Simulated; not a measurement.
Reactions of FH$_{4}$SbSi, SMILES `F[SiH2][SbH2]`.

Isolated molecules relaxed with PBE0-D4/def2-TZVP; ΔE leaves out vibrations. CCSD(T)/CBS adds triple-zeta CCSD(T) − MP2 to the extrapolated MP2 energy (def2 sets, frozen cores). This one scheme is used for every species. DFT in def2-TZVPP. Elements past krypton have def2 core potentials. For Ga, Ge, Sb, Se outer-core shells are correlated without core-valence functions, which leaves a few kJ/mol of doubt a bond. Scalar relativity is left out up to krypton. One conformer a species, not always the lowest.

| reaction | ωB97M-V (kJ/mol) | MP2/CBS(def2) (kJ/mol) | B2PLYP (kJ/mol) | CCSD/CBS(def2) (kJ/mol) |
| --- | --- | --- | --- | --- |
| `F[SiH2][SbH2]` + `C1[SiH2][Se]1` → `[SiH3][SbH2]` + `F[SiH]1C[Se]1` | -11 | -9 | -11 | -10 |
| `F[SiH2][SbH2]` + `C[O][GeH]([SH])[Cl]` → `Cl[SiH2][SbH2]` + `C[O][GeH]([F])[SH]` | 40 | 41 | 41 | 42 |
| `F[SiH2][SbH2]` + `NCCS` → `SC[SiH2][SbH2]` + `NCF` | 133 | 145 | 136 | 143 |
| `F[SiH2][SbH2]` + `C=N` → `C=[N][SbH2]` + `F[SiH3]` | 50 | 46 | 43 | 51 |
| `F[SiH2][SbH2]` + `[F][SbH][F]` → `[F][SbH][SbH2]` + `F[SiH2]F` | -133 | -146 | -139 | -140 |
| `F[SiH2][SbH2]` + `[OH][GaH2]` → `[GaH2][O][SbH2]` + `F[SiH3]` | 27 | 26 | 21 | 25 |
| `F[SiH2][SbH2]` + `CO[SiH](F)S` → `CO[SiH](F)S[SiH2]F` + `[SbH3]` | -49 | -46 | -43 | -43 |
| `F[SiH2][SbH2]` + `BN` → `BN[SiH2]F` + `[SbH3]` | -34 | -29 | -33 | -32 |
| `F[SiH2][SbH2]` + `[SiH3][N]([SiH3])[GaH2]` → `F[SiH2][N]([SiH3])[GaH2]` + `[SiH3][SbH2]` | -35 | -34 | -34 | -34 |
| `F[SiH2][SbH2]` + `BC(O)[SiH3]` → `[OH][SbH2]` + `BC([SiH3])[SiH2]F` | -102 | -116 | -102 | -108 |

(1) Give the CCSD(T)/CBS values in the same order. (Best estimate.)

Largest T1 diagnostic: 0.016, for `[GaH2][O][SbH2]`.

## Answers

(1) The calculation gave: -10, 41, 140, 49, -139, 25, -44, -31, -34, -108 kJ/mol.

Wall-clock times of runs on species here (4 to 13 atoms): PBE0-D4/def2-TZVPP single point (28 runs), 0.35 to 13 s each on 2 to 4 threads, plus one NVIDIA H100 GPU for 2 of the runs; PBE0-D4/def2-TZVP vibrational analysis (23 runs), 3.5 s to 3.1 min each on 2 to 4 threads. They ran on various AMD EPYC, Arm Neoverse and Intel Xeon processors (where recorded). Some hosts and some GPUs were shared with other jobs. The program was a development build.
